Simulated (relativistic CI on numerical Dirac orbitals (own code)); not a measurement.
## Slater and spin-orbit integrals, Th VI

These numbers are calculated, not measured: Dirac-Coulomb-Breit CI, orbitals from a KLI potential per configuration, QED by a radiative potential, valence Slater integrals scaled by 0.85, P86 correlation energy added to each configuration (own radial code, finite nucleus).

Slater integrals F^k, G^k are unscaled and averaged over j, outside the closed core [Xe] 4f14 5d10; ζ comes from projecting the Hamiltonian with its Breit term on Σ l·s of the shell.

- 6s2.6p5: ζ(6p) = 47875 cm⁻¹; <r>(6p) = 1.772, <r^2>(6p) = 3.502 (bohr units).
- 6s2.6p4.6d: F^2(6p,6p) = 61358, ζ(6p) = 48794, F^2(6p,6d) = 48012, G^1(6p,6d) = 52471, G^3(6p,6d) = 33721, ζ(6d) = 2897.5 cm⁻¹; <r>(6p) = 1.762, <r^2>(6p) = 3.464, <r>(6d) = 2.311, <r^2>(6d) = 5.963 (bohr units).
- 6s2.6p4.5f: F^2(6p,6p) = 60665, ζ(6p) = 46870, F^2(6p,5f) = 57704, G^2(6p,5f) = 42356, G^4(6p,5f) = 31024, ζ(5f) = 1231.5 cm⁻¹; <r>(6p) = 1.784, <r^2>(6p) = 3.55, <r>(5f) = 1.443, <r^2>(5f) = 2.453 (bohr units).

Averages of the first 10 configurations, taken without configuration mixing, which lowers the lowest level and can move excited configurations by several eV; other configurations of the list can lie among them:

```
Configuration  Parity  States  Average energy above the lowest level (eV)
      6s2.6p5     odd       6                                         3.4
   6s2.6p4.6d    even     150                                        30.1
       6s.6p6    even       2                                        30.1
   6s2.6p4.5f     odd     210                                        23.7
   6s2.6p4.6f     odd     210                                        50.8
   6s2.6p4.7s    even      30                                        34.8
    6s.6p5.6d     odd     120                                        56.0
6s2.6p3.5f.6d    even    2800                                        50.1
   6s2.6p4.7p     odd      90                                        42.3
    6s.6p5.6f    even     168                                        77.2
```

Timing: the calculation behind this took 1.4 s on one thread of Arm Neoverse V2. The host was shared with other jobs, which can slow a run.
